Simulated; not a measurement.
The same bond dissociation along the group O, S, Se.

Isolated molecules relaxed with PBE0-D4/def2-TZVP; ΔE leaves out vibrations. CCSD(T)/CBS is the MP2 limit (def2-TZVPP, def2-QZVPP) plus CCSD(T) − MP2 in def2-TZVPP, frozen cores. This one scheme is used for every species. DFT in def2-TZVPP. Open shells (•) are unrestricted, without spin–orbit coupling. For Se outer-core shells are correlated without core-valence functions, which leaves a few kJ/mol of doubt a bond. Scalar relativity is left out up to krypton. One conformer a species, not always the lowest.

```tsv
reaction	CCSD(T)/CBS(def2) (kJ/mol)
`OC(F)(F)F` → `F[C](F)F`• + `[OH]`•	498
`FC(F)(F)S` → `F[C](F)F`• + `[SH]`•	?
`FC(F)(F)[SeH]` → `F[C](F)F`• + `[SeH]`•	297
```

(1) Fill in the missing values. (Best estimate.)

Largest T1 diagnostic: 0.014, for `F[C](F)F`•.

Results:

(1) The program gave: `FC(F)(F)S` → `F[C](F)F`• + `[SH]`•: +337.7 kJ/mol.

Wall-clock times of runs on species here: PBE0-D4/def2-TZVP vibrational analysis (7 runs), 2.7 to 60 s each. They ran on 2 to 4 threads of AMD EPYC 7R13 or Arm Neoverse V2 (where recorded). Some shared hosts; development build.
